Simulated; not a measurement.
The numbers below are computed, except where a source is named.
The gallium ion Ga3+, 28 electrons, occupied as [Ne] 3s2 3p5.75 3d10 4d0.25 (fractional occupations, a model configuration). Level of theory: scalar-relativistic Kohn-Sham, HCTH/407, spin-polarised, spherical densities, point nucleus; open shells are filled with parallel spins first (a radial shooting solver on a logarithmic mesh with Libxc functionals).

Normalised radial functions P(r) = r R(r), r in bohr:

| r | 3p up | 3p down | 4d up |
|---|---|---|---|
| 0.002481 | 0.0024 | 0.0024 | 0.0000 |
| 0.003283 | 0.0040 | 0.0040 | 0.0000 |
| 0.004343 | 0.0067 | 0.0066 | 0.0000 |
| 0.005747 | 0.0112 | 0.0111 | 0.0000 |
| 0.007604 | 0.0186 | 0.0186 | 0.0000 |
| 0.01006 | 0.0309 | 0.0309 | 0.0001 |
| 0.01331 | 0.0508 | 0.0507 | 0.0002 |
| 0.01761 | 0.0822 | 0.0821 | 0.0005 |
| 0.0233 | 0.1305 | 0.1304 | 0.0010 |
| 0.03083 | 0.2015 | 0.2013 | 0.0021 |
| 0.0408 | 0.2998 | 0.2995 | 0.0044 |
| 0.05398 | 0.4242 | 0.4238 | 0.0090 |
| 0.07142 | 0.5600 | 0.5595 | 0.0177 |
| 0.0945 | 0.6699 | 0.6693 | 0.0333 |
| 0.125 | 0.6889 | 0.6883 | 0.0591 |
| 0.1654 | 0.5374 | 0.5369 | 0.0979 |
| 0.2189 | 0.1640 | 0.1638 | 0.1489 |
| 0.2896 | -0.3892 | -0.3890 | 0.2039 |
| 0.3832 | -0.9513 | -0.9505 | 0.2458 |
| 0.5071 | -1.2844 | -1.2835 | 0.2513 |
| 0.6709 | -1.2470 | -1.2466 | 0.2009 |
| 0.8877 | -0.9145 | -0.9150 | 0.0884 |
| 1.175 | -0.5036 | -0.5048 | -0.0798 |
| 1.554 | -0.1993 | -0.2001 | -0.2837 |
| 2.056 | -0.0530 | -0.0536 | -0.4790 |
| 2.721 | -0.0083 | -0.0089 | -0.5841 |
| 3.6 | -0.0007 | -0.0006 | -0.5534 |
| 4.763 | 0.0000 | 0.0000 | -0.3661 |
| 6.302 | 0.0000 | 0.0000 | -0.1658 |
| 8.338 | 0.0000 | 0.0000 | -0.0432 |
| 11.03 | 0.0000 | 0.0000 | -0.0051 |

3p up: eigenvalue -137.55 eV, 1 radial node at r = 0.240 bohr, <r> = 0.675 bohr, 90 % of the charge inside 1.04 bohr. 3p down: eigenvalue -137.08 eV, 1 radial node at r = 0.240 bohr, <r> = 0.675 bohr, 90 % of the charge inside 1.04 bohr. 4d up: eigenvalue -16.211 eV, 1 radial node at r = 1.04 bohr, <r> = 3.36 bohr, 90 % of the charge inside 5.00 bohr.

The run behind this took 0.2 s (wall time) on one thread (processor not recorded).
